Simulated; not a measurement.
`F[SiH2]C[SiH](F)F` and `CC[SiH](F)F` differ in one atom or group.

PBE0-D4/def2-TZVP geometries, multiplicity 1. Each molecule was computed in one conformer, which needn't be the lowest.

| property | `F[SiH2]C[SiH](F)F` |
| --- | --- |
| LUMO energy (ωB97M-V/def2-TZVPP) / eV | 1.74 |
| zero-point energy (PBE0-D4/def2-TZVP) / kJ/mol | 163.8 |
| HOMO–LUMO gap (PBE0/def2-TZVPP) / eV | 9.31 |
| HOMO energy (B3LYP/def2-TZVPP) / eV | -9.09 |
| HOMO–LUMO gap (PBE/def2-TZVPP) / eV | 7.01 |
| LUMO energy (PBE/def2-TZVPP) / eV | -0.89 |

What does the change do to each property? (Estimate.)

The calculation gave: 
```
                                      property  `CC[SiH](F)F`  shift
         LUMO energy (ωB97M-V/def2-TZVPP) / eV           2.44   0.70
zero-point energy (PBE0-D4/def2-TZVP) / kJ/mol          211.3   47.5
          HOMO–LUMO gap (PBE0/def2-TZVPP) / eV           9.72   0.41
           HOMO energy (B3LYP/def2-TZVPP) / eV          -8.64   0.45
           HOMO–LUMO gap (PBE/def2-TZVPP) / eV           7.46   0.45
             LUMO energy (PBE/def2-TZVPP) / eV           0.03   0.92
```

With PBE0 the HOMO rises by 0.48 eV and the LUMO rises by 0.90 eV, so the gap widens by about 0.42 eV. PBE moves the HOMO by 0.47 eV and ωB97M-V by 0.44 eV.

Positive LUMOs are unbound, so they and the gaps depend on the basis.

B3LYP here is the variant with VWN-RPA as its local correlation; programs differ in this.

Wall-clock times of runs on species here (11 atoms): PBE0-D4/def2-TZVPP single point (2 runs), 2.9 to 3.1 s each; B97M-V/def2-TZVPP single point (2 runs), 7.5 to 10 s each; PBE0-D4/def2-TZVP relaxation (2 runs), 19 to 32 s each; PBE0-D4/def2-TZVP vibrational analysis (2 runs), 2.6 min each. They ran on 4 threads of Arm Neoverse V1 or Intel Xeon at 2.6 GHz. The hosts were shared, so the times are rough. The program was a development build.
